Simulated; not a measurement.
Program: an electronic-structure code. Geometries: PBE0-D4/def2-TZVP. ΔE: electronic, gas phase. CCSD(T)/CBS adds triple-zeta CCSD(T) − MP2 to the extrapolated MP2 energy (def2 sets, frozen cores). This one scheme is used for every species. DFT in def2-TZVPP. Open shells (•) are unrestricted, without spin–orbit coupling. Elements past krypton have def2 core potentials. For Sn outer-core shells are correlated without core-valence functions, which leaves a few kJ/mol of doubt a bond. One conformer a species, not always the lowest.

`C[O][SnH]([CH3])[SH]` → `[CH3]`• + `C[O][SnH][SH]`•  (homolysis of the C–Sn bond)

CCSD(T)/CBS gives +75.5 kcal/mol.

(1) Another level gave +65.7 kcal/mol. Which?
A. PBE/def2-TZVPP
B. CCSD/def2-TZVPP
C. PBE0/def2-TZVPP
D. PBE0-D4/def2-TZVPP

Largest T1 diagnostic among the species: 0.018.

## Answers

(1) A. PBE 65.7, PBE0 67.7, CCSD/def2-TZVPP 70.9, PBE0-D4 69.5 kcal/mol.

The D4 term adds +3.1 kcal/mol with B3LYP and +1.8 kcal/mol with PBE0; it sums over pairs of atoms, weighted by their polarisabilities, and B3LYP, whose exchange is more repulsive, gets the larger term. From PBE to PBE0 (25 % exact exchange), in def2-TZVPP and without D4, ΔE moves by +2.0 kcal/mol.

B3LYP here is the variant with VWN-RPA as its local correlation; programs differ in this.

CCSD(T)/CBS has its own doubt, a few kJ/mol and more with outer-core shells, so smaller differences from it don't rank the levels.

Wall times of runs on species here (4 to 13 atoms): PBE0-D4/def2-TZVPP single point (3 runs), 0.35 to 11 s each on 2 threads, plus one NVIDIA H100 GPU for one of the runs; PBE0-D4/def2-TZVP relaxation (3 runs), 1.4 to 48 s each on 2 threads, plus one NVIDIA H100 GPU for 2 of the runs. The processor was AMD EPYC 7R13 (where recorded). Some hosts and some GPUs were shared, and the program was a development build.
